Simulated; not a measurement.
Charge is removed step by step from the 7s down level of neutral hassium, starting from [Rn] 5f14 6d6 7s(up 1, down 1). All-electron calculation, scalar-relativistic Kohn-Sham, PBE, spin-polarised, spherical densities, point nucleus; open shells are filled with parallel spins first (spin-orbit coupling, left out, can overturn this in heavy ions). Program: a radial shooting solver on a logarithmic mesh with Libxc functionals.

removed (e)	E - E(0) (eV)	eigenvalue (eV)	E minus straight line (eV)
0	0.000	-6.739	0.000
0.125	0.892	-7.537	-0.360
0.25	1.883	-8.346	-0.620
0.375	2.977	-9.164	-0.778
0.5	4.173	-9.993	-0.834
0.625	5.474	-10.831	-0.785
0.75	6.880	-11.680	-0.631
0.875	8.393	-12.542	-0.369
1	10.014	-13.415	0.000

Removing the whole electron costs 10.014 eV by Delta-SCF, against 6.739 eV from minus the eigenvalue at the starting occupation. Slater's transition state (half an electron removed) gives 9.993 eV. Integrating minus the eigenvalue over the occupation (Janak's theorem) gives 10.020 eV. In this scalar-relativistic scheme the density is built from large components alone, so the theorem holds only approximately. The mean slope of the eigenvalue, de/dn, is 6.68 eV per electron.

Run times: 9 timed runs behind this took 0.45 to 0.55 s of wall time each (median 0.49 s), on one thread of Intel Xeon Platinum 8488C. The hosts were shared with other jobs, which can slow a run.
